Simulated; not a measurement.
The same ligand exchange along the group B, Ga, In.

Program: an electronic-structure code. Geometries: PBE0-D4/def2-TZVP. ΔE: electronic, gas phase. CBS: MP2 limit from def2 TZ/QZ plus the TZ coupled-cluster correction, frozen cores. This one scheme is used for every species. Elements past krypton have def2 core potentials. For Ga, In outer-core shells are correlated without core-valence functions, which leaves a few kJ/mol of doubt a bond. Scalar relativity is left out up to krypton. One conformer a species, not always the lowest.

Task: Order these by ΔE at CCSD(T)/CBS, lowest first. (Estimate.)
A. `C[O][Ga]([CH3])[SH]` + NH₃ → `C[O][Ga]([CH3])[NH2]` + H₂S
B. `COB(C)S` + NH₃ → `COB(C)N` + H₂S
C. `C[O][In]([CH3])[SH]` + NH₃ → `C[O][In]([CH3])[NH2]` + H₂S

Result: B (-0.29 eV), A (+0.55 eV), C (+0.86 eV).

Largest T1 diagnostic: 0.015, for `C[O][In]([CH3])[SH]`.

Wall-clock times of runs on species here: PBE0-D4/def2-TZVP vibrational analysis (7 runs), 2.9 s to 3.4 min each. They ran on 2 to 4 threads of AMD EPYC 7R13 or AMD EPYC 9B14 (where recorded), plus one NVIDIA H100 GPU for 4 of the runs. Some shared hosts and GPUs; development build.
